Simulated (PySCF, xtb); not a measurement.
Co(Cp)(CO)2 (C₇H₅CoO₂), SMILES [Co+](<-[C-]#[O+])<-[C-]#[O+].c1ccc[cH-]1 (of its parts, which are bonded in the computed structure), neutral, multiplicity 1.

GFN2-xTB in xtb at its own geometry gives an orbital gap of 2.68 eV and a dipole moment of 2.71 D.

Geometry: PBE0-D3(BJ)/def2-SVP. The multiplicity is an assumed one; other spin states were not compared. The isomer is the one that the SMILES or the coordinates give; other isomers of the formula were not compared.

### Question
What does HF/def2-SVP (PySCF) give? (An estimate is asked for; the answer gives what the named calculation found.)

### Answer
gap 10.97 eV (levels -8.09 and 2.88 eV), dipole 0.43 D.
